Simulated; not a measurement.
All-electron atom: Nd III in [Xe] 4f4. Calculated with a radial shooting solver on a logarithmic mesh with Libxc functionals: scalar-relativistic Kohn-Sham, PBE, spin-polarised, spherical densities, point nucleus; open shells are filled with parallel spins first (spin-orbit coupling, left out, can overturn this in heavy ions).

X-ray form factor f0, the Fourier transform of the density (f0(0) = 58):

sin(theta)/lambda (1/angstrom)  f0 (electrons)
0.05                                    57.243
0.1                                     55.145
0.15                                    52.142
0.2                                     48.735
0.25                                    45.330
0.3                                     42.163
0.4                                     36.807
0.5                                     32.533
0.6                                     28.962
0.8                                     23.334
1                                       19.505
1.25                                    16.469
1.5                                     14.264
2                                       10.438

The calculation behind this took 0.33 s on one thread (processor not recorded).
